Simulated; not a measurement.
The numbers below are computed, except where a source is named.
Hs101+, 7 electrons, occupied as [He] 2s2 2p3 (the NIST ground configuration). Level of theory: scalar-relativistic Kohn-Sham, PBEsol, spin-polarised, spherical densities, finite nucleus; open shells are filled with parallel spins first (spin-orbit coupling, left out, can overturn this in heavy ions); Fermi nuclear charge, rms radius 5.97 fm (estimated from 0.836 A^(1/3) + 0.57 fm) (a radial shooting solver on a logarithmic mesh with Libxc functionals).

Normalised radial functions P(r) = r R(r), r in bohr:

```
   r/bohr * 2s up, o 2p up (the largest magnitude, 4.9, reaches the edge; | marks zero, & curves that meet)
0.0006368                             o        *
 0.000784                             o         *
 0.000973                             o          *
 0.001198                             |o          *
 0.001475                             |o           *
 0.001816                             |o            *
 0.002236                             |o             *
 0.002753                             | o            *
 0.003417                             |  o            *
 0.004207                             |   o           *
 0.005179                             |    o         *
 0.006377                             |     o      *
 0.007851                             |       o *
 0.009666                             |     *    o
   0.0119                             |*            o
  0.01477                       *     |                o
  0.01819                *            |                   o
  0.02239          *                  |                      o
  0.02757     *                       |                        o
  0.03394  *                          |                         o
  0.04179   *                         |                       o
  0.05186      *                      |                    o
  0.06386            *                |               o
  0.07862                   *         |         o
   0.0968                        *    |     o
   0.1192                           * |  o
   0.1467                            *|o
   0.1821                             &
   0.2242                             &
   0.2761                             &
   0.3399                             &
```

2s up: eigenvalue -47424 eV, 1 radial node at r = 0.0122 bohr, <r> = 0.0432 bohr, 90 % of the charge inside 0.0680 bohr. 2p up: eigenvalue -39458 eV, 0 radial nodes, <r> = 0.0423 bohr, 90 % of the charge inside 0.0692 bohr.

Run time: the calculation behind this took 0.08 s of wall time on one thread (processor not recorded).
